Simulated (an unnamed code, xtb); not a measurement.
## C4H7FSe: 9 structures ranked

9 gas-phase structures of C4H7FSe, from a drawn sample of its isomers (lower ones may exist). Each was relaxed with GFN2-xTB; where two conformers were screened, the lower at r2SCAN-D4/def2-SVP is listed:

A. `C[C@@H]1C[Se][C@@H]1F`, a singlet
B. `FC[C@@H]1CC[Se]1`, a singlet
C. `CCC(=[Se])CF`, a singlet
D. `F[C@@H]1CCC[Se]1`, a singlet
E. `FCC1C[Se]C1`, a singlet
F. `F[C@@H]1CC[Se]C1`, a singlet
G. `CC(=[Se])[C@H](C)F`, a singlet
H. `CC(C)C(F)=[Se]`, a singlet
I. `CC(=[Se])CCF`, a singlet

Question: Make a reasoned guess at their ranking by r2SCAN-D4/def2-SVP single-point energy.

Answer: Calculated order at r2SCAN-D4/def2-SVP: F (0.000), D (0.017), H (0.471), G (0.609), A (0.717), I (0.767), B (0.847), E (0.892), C (0.935) eV. Less than 1 kcal/mol parts F and D, so the order within that pair means little.

Energies above the lowest of each column, in eV; the last columns are at PBE-D3(BJ)/def2-SVP geometries and were run for some of them only (a dash: not run or not comparable):

| structure | GFN2-xTB | HF/STO-3G | r2SCAN-D4/def2-SVP | PBE-D3(BJ)/def2-SVP | CCSD(T)/def2-SVP + ΔMP2/def2-TZVPP |
| --- | --- | --- | --- | --- | --- |
| F | 0.033 | 0.043 | 0.000 | 0.006 | 0.000 |
| D | 0.000 | 0.000 | 0.017 | 0.000 | 0.040 |
| H | 0.492 | 1.403 | 0.471 | 0.430 | 0.606 |
| G | 0.573 | 1.983 | 0.609 | 0.622 | – |
| A | 0.567 | 0.774 | 0.717 | 0.617 | – |
| I | 0.611 | 2.056 | 0.767 | 0.738 | – |
| B | 0.713 | 1.038 | 0.847 | – | – |
| E | 0.639 | 1.029 | 0.892 | – | – |
| C | 0.808 | 2.080 | 0.935 | – | – |

CCSD(T)/def2-SVP + ΔMP2/def2-TZVPP has D and F within 1 kcal/mol of each other at the bottom, and every level picks one of them. Flexible structures stand in one conformer each, not always the lowest. Frequencies (GFN2-xTB) were run for D, F, H alone. The ΔMP2 step shifts differences by up to 0.232 eV, which makes them less sure. ΔMP2 is the change of the MP2 energy from the smaller to the larger basis.

Over these structures GFN2-xTB departs from r2SCAN-D4/def2-SVP by 0.081 eV on average once a common shift is removed. The r2SCAN-D4/def2-SVP energy: about 2 s on a shared host (unnamed code).

Hardware used for the timed runs behind this: 4 threads of Arm Neoverse V1. The machines were shared, and the unnamed code was a development build.
